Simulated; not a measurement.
Species: Sn+. Configuration: [Kr] 4d9 5s2 5p1 6s1 (not the ground configuration).

All-electron calculation, Dirac Kohn-Sham, BLYP, spin-unpolarised, spherical densities, finite nucleus; open shells fill j = l - 1/2 first; Fermi nuclear charge, rms radius 4.6519 fm. Program: a radial shooting solver on a logarithmic mesh with Libxc functionals.

Energy parts (hartree):
total: -6178.02827
kinetic: 6505.54027
electron-nucleus: -14962.96847
Hartree: 2444.49135
exchange-correlation: -165.09142

Orbitals (lengths in bohr, moments of r in powers of bohr; <r^-3> diverges for s and p1/2; r(max) is where P^2 peaks):
orbital,occ.,eigenvalue (hartree),<r^2>,<r^-3>,r(max)
1s1/2,2,-1066.386,0.001143,-,0.01877
2s1/2,2,-161.5767,0.01851,-,0.1062
2p1/2,2,-150.9935,0.01376,-,0.08178
2p3/2,4,-142.5139,0.01506,4302,0.08630
3s1/2,2,-31.76251,0.1316,-,0.3077
3p1/2,2,-27.46275,0.1265,-,0.2940
3p3/2,4,-25.91421,0.1351,800.9,0.3043
3d3/2,4,-18.31034,0.1160,125.9,0.2492
3d5/2,6,-17.99055,0.1185,117.5,0.2522
4s1/2,2,-5.61104,0.7507,-,0.7443
4p1/2,2,-4.17353,0.8431,-,0.7695
4p3/2,4,-3.88970,0.9006,146.9,0.7937
4d3/2,4,-1.62435,1.317,16.38,0.8723
4d5/2,5,-1.58371,1.349,15.13,0.8815
5s1/2,2,-0.85244,5.240,-,1.894
5p1/2,1,-0.54990,7.406,-,2.183
5p3/2,0,-0.52137,7.939,14.73,2.261
6s1/2,1,-0.22121,31.97,-,4.911

The highest occupied level is 6s1/2 at -6.019 eV. The configuration is held as typed, so some empty levels lie below it. The density falls to 0.001 e/bohr^3 at r = 4.91 bohr. The electron density at the nucleus is 1.912e+05 e/bohr^3.

The run behind this took 0.13 s of wall time on one thread (processor not recorded).
